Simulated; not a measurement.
System: arsenic atom, As, net charge 0, quartet state.

Parts of the frozen-core correlation energy in cc-pVDZ (unnamed code hartree). Frozen orbitals: 14; correlated occupied orbitals by spin: 4 and 1; virtual: 9 and 12.

| term | value |
|---|---|
| reference (HF) | -2234.16688 |
| MP2 opposite-spin | -0.04001 |
| MP2 same-spin | -0.01470 |
| CCSD correlation | -0.06949 |
| (T) | -0.00072 |
| CCSDT minus CCSD(T) | (withheld) |
| CCSDT(Q) minus CCSD(T) | -0.00024 |
| T1 diagnostic | (withheld) |
| largest doubles amplitude | 0.059 |
| <S^2> of the reference | (withheld) |

**Question.** Complete the blanks.

**Answer.** 
- CCSDT minus CCSD(T), value: -0.00019
- T1 diagnostic, value: 0.002
- <S^2> of the reference, value: 3.751
